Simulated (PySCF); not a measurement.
Finite-field polarisability of At²⁺ (astatine, charge +2)

[Xe] 4f14 5d10 6s2 6p3, high-spin 4S determinant. All numbers are calculated (PySCF 2.14, scalar relativity through the core potential, in aug-cc-pVTZ-PP with one added diffuse shell each of d, f type with ECP60MDF (6s5p5d3f, 67 functions)). Frozen: 5s2 5p6 5d10. Energy changes in a uniform field (μhartree):

```csv
axis,F (au),HF,MP2,CCSD,CCSD(T)
x,0.0035,-97.536,-97.819,-97.969,-98.004
x,0.007,-390.209,-391.342,-391.944,-392.083
```

**Question.** Derive α along x at CCSD(T) from the two fields.

**Answer.** With ΔE = −αF²/2 − γF⁴/24, α = −(16 ΔE(F) − ΔE(2F))/(6F²) = 16.00 bohr³.

**Question.** And the mean polarisability at each level?

**Answer.** HF 15.92, MP2 15.97, CCSD 15.99, CCSD(T) 16.00 bohr³.

Spin-orbit coupling is strong in this species (close to jj coupling), so the high-spin LS determinant is a model state, not a physical level.
